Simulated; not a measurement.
```yaml
crystal:
  periodic: [false, false, false]
  atoms:
    - {symbol: Mo, position_ang: [1.479168, 0.009027, -0.920855]}
    - {symbol: O, position_ang: [2.381222, 0.014511, 0.536768]}
    - {symbol: O, position_ang: [2.417933, 0.011158, -2.349170]}
    - {symbol: N, position_ang: [0.381178, 1.619520, -1.016229]}
    - {symbol: C, position_ang: [-0.118021, 2.597432, -0.027632]}
    - {symbol: C, position_ang: [0.890457, 3.761154, 0.078325]}
    - {symbol: C, position_ang: [-1.481926, 3.119190, -0.518687]}
    - {symbol: C, position_ang: [-0.282443, 1.921303, 1.341317]}
    - {symbol: H, position_ang: [0.270878, 1.980743, -1.973490]}
    - {symbol: H, position_ang: [0.533517, 4.538694, 0.784965]}
    - {symbol: H, position_ang: [1.871920, 3.388185, 0.434196]}
    - {symbol: H, position_ang: [1.043236, 4.241085, -0.910310]}
    - {symbol: H, position_ang: [-1.387005, 3.612164, -1.509489]}
    - {symbol: H, position_ang: [-1.896667, 3.866410, 0.188012]}
    - {symbol: H, position_ang: [-2.207993, 2.286724, -0.614192]}
    - {symbol: H, position_ang: [0.676678, 1.492464, 1.693652]}
    - {symbol: H, position_ang: [-1.033252, 1.107031, 1.289259]}
    - {symbol: H, position_ang: [-0.627971, 2.658122, 2.093255]}
    - {symbol: N, position_ang: [0.391451, -1.608738, -1.009023]}
    - {symbol: C, position_ang: [-0.090169, -2.597653, -0.022497]}
    - {symbol: C, position_ang: [-0.228367, -1.938761, 1.357682]}
    - {symbol: C, position_ang: [-1.463478, -3.112814, -0.494487]}
    - {symbol: C, position_ang: [0.919270, -3.763224, 0.050444]}
    - {symbol: H, position_ang: [0.270593, -1.963931, -1.967398]}
    - {symbol: H, position_ang: [-0.562668, -2.684790, 2.105629]}
    - {symbol: H, position_ang: [0.737817, -1.516528, 1.698460]}
    - {symbol: H, position_ang: [-0.977607, -1.121858, 1.329926]}
    - {symbol: H, position_ang: [-2.190651, -2.278829, -0.566034]}
    - {symbol: H, position_ang: [-1.865407, -3.868664, 0.210462]}
    - {symbol: H, position_ang: [-1.387475, -3.593410, -1.493032]}
    - {symbol: H, position_ang: [1.907505, -3.395121, 0.392548]}
    - {symbol: H, position_ang: [1.053456, -4.231545, -0.946493]}
    - {symbol: H, position_ang: [0.574840, -4.549044, 0.754125]}
basis:
  gaussian: {orbitals: def2-TZVP}
magnetization: {spin_polarized: true, initial_magnetization: 2}
hamiltonian: {xc: pbe0, dispersion: d4}
scf: {omitted_lower_state_checks: [starts]}
output: {orbitals: {seedname: orbitals}}
```

```sh
$ dft run in.yaml --threads 4 --pin off --events-out ev --progress --plain --max-ram 6963MiB
```

(1) Does this run fit into the memory that it is given?

Answers

(1) No. It has 532 basis functions, and the program plans for 9 GiB where 7 GiB are given.

Cost: the PBE0-D4/def2-TZVP single point behind this (33 atoms in its input) lasted 9 s of wall time on 4 threads of Intel Xeon Platinum 8488C. The host was shared with other jobs. The program was a development build.
